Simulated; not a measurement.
trans-PdBr2(CNMe)2 (C₄H₆Br₂N₂Pd). The state is a singlet with charge 0. Geometry B3LYP-D4/def2-SVP, basis def2-TZVP.

Cartesian coordinates in Å:
```
Br -2.266 -0.257 -0.968
Br 2.266 0.257 0.967
C 0.340 -1.915 -0.287
C 0.785 -4.424 -0.669
C -0.340 1.916 0.287
C -0.784 4.424 0.669
N 0.540 -3.048 -0.458
N -0.540 3.048 0.458
Pd 0.000 0.000 0.000
H 0.323 -4.743 -1.615
H 0.352 -5.008 0.157
H 1.869 -4.608 -0.711
H -0.431 5.001 -0.199
H -0.250 4.763 1.569
H -1.863 4.595 0.800
```

```json
{"run": "A", "HOMO (eV)": "-7.61", "LUMO (eV)": "-1.01"}
{"run": "B", "HOMO (eV)": "-9.08", "LUMO (eV)": "0.03"}
{"run": "C", "HOMO (eV)": "-5.44", "LUMO (eV)": "-2.95"}
{"run": "D", "HOMO (eV)": "-5.15", "LUMO (eV)": "-2.92"}
{"run": "E", "HOMO (eV)": "-6.46", "LUMO (eV)": "-2.08"}
{"run": "F", "HOMO (eV)": "-5.51", "LUMO (eV)": "-2.79"}
```

In the def2 sets Pd takes a core potential; there is no spin–orbit coupling. LC-ωPBE has ω = 0.4 bohr⁻¹. No other spin state of charge 0 was run.

The runs used B97M-V, BHLYP, LC-ωPBE, PBE, PBE0, r2SCAN. Estimate which is which.

A BHLYP (50 % exact exchange); B LC-ωPBE (range-separated); C r2SCAN (0 % exact exchange); D PBE (0 % exact exchange); E PBE0 (25 % exact exchange); F B97M-V (0 % exact exchange). Exact exchange lowers occupied and raises empty levels; among semilocal functionals meta-GGAs tend to open the gap a little, and such runs are hard to tell apart. The gap grows from 2.23 eV (PBE) to 9.11 eV (LC-ωPBE).

Run times: 6 timed runs behind this (inputs of 15 atoms) took 9.5 to 39 s of wall time each (median 19 s), on 4 threads of Arm Neoverse V1. Among them: LC-wPBE/def2-TZVP single point, 12 s; B97M-V/def2-TZVP single point, 39 s. Launch command: `dft run in.yaml --threads 4 --pin off --events-out ev --progress --plain --max-ram 4787MiB`. The times give a sense of scale, and aren't a controlled comparison. The hosts were shared with other jobs. The program was a development build.
